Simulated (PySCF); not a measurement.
Geometries of 2 isomers of C4H11Sb, from PySCF 2.14.0, PBE0-D3(BJ)/def2-SVP geometry optimisation, gas phase, def2 core potentials past Kr. One conformer each, no zero-point energy, no frequencies.

Question: Which is lower in electronic energy at this level?
A.
```xyz
16
angstrom
Sb     0.188    0.737    1.038
C      1.936    0.436   -0.218
H      2.461   -0.482    0.085
H      2.626    1.285   -0.105
H      1.632    0.351   -1.271
C     -0.651    2.297   -0.216
H     -1.691    2.493    0.082
H     -0.628    1.991   -1.272
H     -0.072    3.225   -0.096
C     -0.967   -0.857    0.091
C     -0.581   -2.248    0.566
H     -0.825   -0.749   -0.997
H     -2.027   -0.644    0.301
H     -1.190   -3.028    0.079
H      0.473   -2.479    0.346
H     -0.719   -2.361    1.654
```
B.
```xyz
16
angstrom
Sb     0.966    1.566    1.270
H      2.323    1.627    0.215
H      0.180    2.817    0.391
C     -0.023   -0.057    0.120
C     -1.460   -0.156    0.624
C      0.735   -1.347    0.417
C     -0.002    0.243   -1.373
H     -1.988   -0.973    0.100
H     -1.508   -0.374    1.703
H     -2.027    0.770    0.439
H      0.738   -1.589    1.492
H      1.781   -1.298    0.076
H      0.257   -2.194   -0.109
H      1.024    0.349   -1.757
H     -0.549    1.167   -1.614
H     -0.481   -0.585   -1.929
```

Answer: A. That is SbMe2Et (`C[CH2][Sb]([CH3])[CH3]`), 3.7 kcal/mol below the other.

```tsv
SMILES	atoms numbered as above	E (Eh)	relative (kcal/mol)	relative (kJ/mol)	dipole (D)
C[CH2][Sb]([CH3])[CH3]	–	-398.98720	0.0	0.0	0.69
[H][Sb]([H])[C](C)(C)C	–	-398.98126	3.7	15.6	0.94
```

Time and hardware: of two timed runs behind this (PBE0-D3(BJ)/def2-SVP geometry optimisation; inputs of 16 atoms), the shorter needed 54 s of wall time and the longer 55 s, on one thread of Arm Neoverse V1 or Arm Neoverse V2. The hosts were shared, so the times are rough.
